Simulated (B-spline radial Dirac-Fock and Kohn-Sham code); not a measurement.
# The L2-M23M23 Auger spectrum of Pa⁵⁺

System: protactinium as Pa⁵⁺ in the configuration [Xe] 4f14 5d10 6s2 6p6, inside a Watson sphere of charge -5 and radius 1.8 Å (a model of the Madelung potential; inside it an electron's potential energy is raised by 40.0 eV).

Input of the calculation (task.json; shells as n, l, electrons):

```json
{"items": [{
  "Z": 91,
  "q": 5,
  "cfg": [[1, 0, 2], [2, 0, 2], [2, 1, 6], [3, 0, 2], [3, 1, 6], [3, 2, 10], [4, 0, 2], [4, 1, 6], [4, 2, 10], [4, 3, 14], [5, 0, 2], [5, 1, 6], [5, 2, 10], [6, 0, 2], [6, 1, 6]],
  "A": 231,
  "rrms": 5.6995,
  "watson": [-5, 1.8],
  "do": ["binding", "quiet", "double"]
}]}
```

Launch: `python xray_run.py task.json out`

Model: Dirac-Fock energy differences between relaxed states, corrected for Breit and QED terms. Program: a radial finite-basis atomic code. The two-hole levels come from diagonalising the Coulomb interaction among the jj configurations; intensities are independent-particle Coulomb rates. Kinetic energies are from the vacuum level. Electron correlation is not included.

| kinetic energy (eV) | J | leading jj holes (weight) | leading LS term (weight) | intensity (%) |
| --- | --- | --- | --- | --- |
| 10156.1 | 0 | M2M2 (1.00) | ³P0 (0.65) | 28.1 |
| 10998.3 | 2 | M2M3 (1.00) | ¹D2 (0.68) | 48.5 |
| 11010.6 | 1 | M2M3 (1.00) | ³P1 (1.00) | 22.4 |
| 11816.2 | 0 | M3M3 (1.00) | ¹S0 (0.65) | 0.6 |
| 11840.5 | 2 | M3M3 (1.00) | ³P2 (0.68) | 0.4 |

The strongest line, by its leading LS label ¹D2, lies at 10998.3 eV. The mean weight of the leading component is 1.00 in jj and 0.73 in LS coupling, so jj labels describe these levels better.
